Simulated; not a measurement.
An input meant for C21H15N3 (charge 0, singlet; scaled by 1.25).

```yaml
crystal:
  periodic: [false, false, false]
  atoms:
    - {symbol: N, position_ang: [-4.388335, -4.524810, 4.390637]}
    - {symbol: C, position_ang: [-3.355561, -3.517396, 4.086185]}
    - {symbol: N, position_ang: [-2.233176, -2.331836, 3.869547]}
    - {symbol: C, position_ang: [-1.230579, -1.905397, 2.761499]}
    - {symbol: N, position_ang: [-0.101197, -1.445352, 1.867716]}
    - {symbol: C, position_ang: [3.611158, -2.742761, -3.010033]}
    - {symbol: C, position_ang: [3.729765, -3.031491, -1.282931]}
    - {symbol: C, position_ang: [2.596060, -2.273890, -0.182687]}
    - {symbol: C, position_ang: [1.325779, -1.222733, -0.795006]}
    - {symbol: C, position_ang: [0.145218, -0.328537, 0.433307]}
    - {symbol: C, position_ang: [0.955131, 1.290659, 1.105050]}
    - {symbol: C, position_ang: [2.265592, 2.088677, 0.247848]}
    - {symbol: C, position_ang: [2.930474, 3.599392, 0.845422]}
    - {symbol: C, position_ang: [2.300217, 4.327056, 2.309416]}
    - {symbol: C, position_ang: [0.994673, 3.534397, 3.174609]}
    - {symbol: C, position_ang: [0.327747, 2.029807, 2.575999]}
    - {symbol: C, position_ang: [-1.560823, 0.024324, -0.394661]}
    - {symbol: C, position_ang: [-2.115328, 1.653120, -0.747761]}
    - {symbol: C, position_ang: [-3.670107, 1.912557, -1.523679]}
    - {symbol: C, position_ang: [-4.685157, 0.550889, -1.951034]}
    - {symbol: C, position_ang: [-4.133093, -1.081549, -1.610839]}
    - {symbol: C, position_ang: [-2.580289, -1.341636, -0.847052]}
    - {symbol: C, position_ang: [1.208230, -0.940586, -2.526773]}
    - {symbol: C, position_ang: [2.348398, -1.694460, -3.627185]}
    - {symbol: H, position_ang: [4.499190, -3.340032, -3.874535]}
    - {symbol: H, position_ang: [4.712982, -3.856054, -0.786465]}
    - {symbol: H, position_ang: [2.686328, -2.498210, 1.170708]}
    - {symbol: H, position_ang: [2.775296, 1.527194, -0.897339]}
    - {symbol: H, position_ang: [3.957684, 4.205045, 0.159172]}
    - {symbol: H, position_ang: [2.827084, 5.507356, 2.780420]}
    - {symbol: H, position_ang: [0.490511, 4.090580, 4.327517]}
    - {symbol: H, position_ang: [-0.701507, 1.430906, 3.263517]}
    - {symbol: H, position_ang: [-1.331588, 2.730688, -0.414586]}
    - {symbol: H, position_ang: [-4.088228, 3.196261, -1.788552]}
    - {symbol: H, position_ang: [-5.906205, 0.757201, -2.550027]}
    - {symbol: H, position_ang: [-4.916419, -2.161251, -1.947001]}
    - {symbol: H, position_ang: [-2.146469, -2.626122, -0.610473]}
    - {symbol: H, position_ang: [0.216947, -0.126204, -3.020435]}
    - {symbol: H, position_ang: [2.239583, -1.465816, -4.979515]}
basis:
  gaussian: {orbitals: aug-cc-pVDZ, fitting: {mean_field: def2-universal-jkfit}}
total_charge: 4
hamiltonian: {xc: {name: PBE0}, dispersion: d3bjatm}
scf: {omitted_lower_state_checks: [starts]}
```

```sh
$ dft run in.yaml --threads 2 --pin off --events-out ev --progress --plain --max-ram 32768MiB --backend cuda --devices 0, --max-vram 18GiB
```

It prints (some lines left out):

```
Functional definition: PBE0
2076 factors; integrals over basis functions are off by at most 3.6e-1 eV
mean field evaluation 1: about -26196.6936 eV, gradient 1.9e2 eV
mean field evaluation 2: about -18382.3343 eV, gradient 1.1e3 eV
mean field evaluation 4: about -26124.0600 eV, gradient 2.4e2 eV
mean field evaluation 8: about -26348.7978 eV, gradient 1.5e1 eV
mean field evaluation 16: about -26350.6801 eV, gradient 2.7e-1 eV
mean field evaluation 32: about -26350.6816 eV, gradient 6.1e-6 eV
mean field -26350.68157242 eV, -968.3696866530 hartree, gradient 6.1e-6 eV, S^2 0.000000; 0 other end points of the search recorded, 0 dependent functions left out
reference -26350.68171275 eV, -968.3696918100 hartree; 79, 79 occupied and 608, 608 virtual orbitals, 2076 factors
Total energy: -26351.76212697 eV, -968.4093963003 hartree
Checks for a lower state left out: starts
```

In this input the charge is far from what the species holds (4 typed, 0 meant). The calculation finished and met its thresholds. The result belongs to that input, not to the species as meant.

Run time: the calculation behind this (39 atoms in its input) needed 20 s of wall time on one NVIDIA H100 GPU, with 2 threads of AMD EPYC 7R13. The host and GPU were shared, so the time is rough. The program was a development build.
